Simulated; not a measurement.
Results of a calculation; reference values are marked as such.
All-electron atom: Cr in [Ar] 3d5 4s1.

Level of theory: non-relativistic Kohn-Sham, r2SCAN, spin-polarised, spherical densities, point nucleus; open shells are filled with parallel spins first; meta-GGA in the generalised Kohn-Sham scheme (a radial shooting solver on a logarithmic mesh with Libxc functionals).

Energy parts (Ry):
total: -2088.88322
kinetic: 2087.15469
electron-nucleus: -4965.27498
Hartree: 886.79563
exchange-correlation: -97.55856

Orbitals (lengths in bohr, moments of r in powers of bohr):
orbital  occ.  eigenvalue (Ry)   <1/r>
1s up       1        -430.2765   23.52
1s down     1        -430.2778   23.52
2s up       1        -48.89163   4.992
2s down     1        -48.73527   5.003
2p up       3        -41.41759   4.921
2p down     3        -41.29942   4.932
3s up       1         -5.60685   1.544
3s down     1         -5.19177   1.536
3p up       3         -3.50721   1.413
3p down     3         -3.08891   1.407
3d up       5         -0.29166  0.9848
4s up       1         -0.33861  0.3890

The highest occupied level is 3d up at -3.968 eV. The electron density at the nucleus is 9318 e/bohr^3. The density falls to 0.001 e/bohr^3 at r = 4.40 bohr. The spin density at the nucleus is 2.534 e/bohr^3 (1s 0.086, 2s -1.678, 3s 0.783, 4s 3.344), a Fermi contact field of 133 T. Summed over all electrons, <r^2> = 36.90 bohr^2, which gives a Langevin (diamagnetic) susceptibility term of -29.2 x 10^-6 cm^3/mol. Spin moment in Bohr magnetons: 6. Virial ratio -V/T = 2.00083.

The calculation behind this took 0.24 s of wall time on one thread (processor not recorded).
